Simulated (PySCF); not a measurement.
**Ionisation energy of Md⁹⁹⁺ by level of theory**

Md⁹⁹⁺ 1s2 → Md¹⁰⁰⁺ 1s1 [1s1/2^1, M_J = 1/2], as a difference of total energies. Computed with PySCF 2.14 in an uncontracted even-tempered set (14 s from 450 bohr⁻², ratio 2.4; 12 p from 590 bohr⁻², ratio 2.4; 3 d from 1800 bohr⁻², ratio 2.6; 3 f from 2700 bohr⁻², ratio 2.6), with the two-component X2C-1e Hamiltonian. Correlated levels: nothing frozen; the 20 highest virtual spinors dropped. "Screened" scales the spin-orbit matrix elements by Boettger's factors to mimic the two-electron term; Breit and QED terms are absent.

| method | ionisation energy (eV) |
| --- | --- |
| GHF (screened spin-orbit) | 162625.4 |
| GMP2 (screened spin-orbit) | 162628.7 |
| GHF (bare spin-orbit) | 162625.4 |
| GMP2 (bare spin-orbit) | 162628.7 |

Q: How much does correlation contribute at GMP2 (bare spin-orbit)?

A: 162628.7 − (162625.4) = 3.3 eV, measured against GHF (bare spin-orbit).

For this ion Breit and QED terms and the two-electron picture change, all absent here, outweigh the correlation shift from GHF to GMP2.

For comparison: 162066 ± 7 eV (theoretical estimate listed by NIST; NIST Atomic Spectra Database, ionization energies).
